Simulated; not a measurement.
Program: an electronic-structure code. Geometries: PBE0-D4/def2-TZVP. ΔE: electronic, gas phase. CCSD(T)/CBS is the MP2 limit (def2-TZVPP, def2-QZVPP) plus CCSD(T) − MP2 in def2-TZVPP, frozen cores. Functionals use def2-TZVPP. For Ge outer-core shells are correlated without core-valence functions, which leaves a few kJ/mol of doubt a bond. Scalar relativity is left out up to krypton. Each species was taken in one conformer, which may not be the lowest.

`CC[N]([GeH3])[SiH2]Cl` + `BCBF` → `FB[CH2][GeH3]` + `BN(CC)[SiH2]Cl`  (redistribution)

```csv
level,ΔE (kJ/mol)
ωB97X-V,-108.7
ωB97M-V,-112.3
PBE,-116.7
PBE0,-115.5
MP2/def2-TZVPP,-112.6
CCSD/def2-TZVPP,-112.2
MP2/def2-QZVPP,-111.7
CCSD/CBS(def2),-111.2
```

(1) What does CCSD(T)/CBS give? (Best estimate.)

Largest T1 diagnostic among the species: 0.013.

## Answers

(1) The calculation gave: -111.9 kJ/mol. The listed levels differ from it by 3.2, -0.4, -4.8, -3.6, -0.7, -0.3, 0.2, 0.7 kJ/mol.

In def2-TZVPP, CCSD(T) changes the Hartree–Fock value by −5.1 kJ/mol (the triples alone add −0.7 kJ/mol) and MP2 changes it by −4.7 kJ/mol. The D4 term adds +4.9 kJ/mol with B3LYP and +2.9 kJ/mol with PBE0; it sums over pairs of atoms, weighted by their polarisabilities, and B3LYP, whose exchange is more repulsive, gets the larger term.

B3LYP here is the variant with VWN-RPA as its local correlation; programs differ in this.

CCSD(T)/CBS has its own doubt, a few kJ/mol and more with outer-core shells, so smaller differences from it don't rank the levels.

Wall times of runs on species here (9 to 16 atoms): PBE0-D4/def2-TZVPP single point (4 runs), 1.9 to 3.7 s each on 2 to 4 threads, plus one NVIDIA H100 GPU for 2 of the runs; PBE0-D4/def2-TZVP vibrational analysis (3 runs), 83 s to 2.4 min each on 2 to 4 threads, plus one NVIDIA H100 GPU for one of the runs. They ran on various AMD EPYC and Arm Neoverse processors (where recorded). Some hosts and some GPUs were shared with other jobs. The program was a development build.
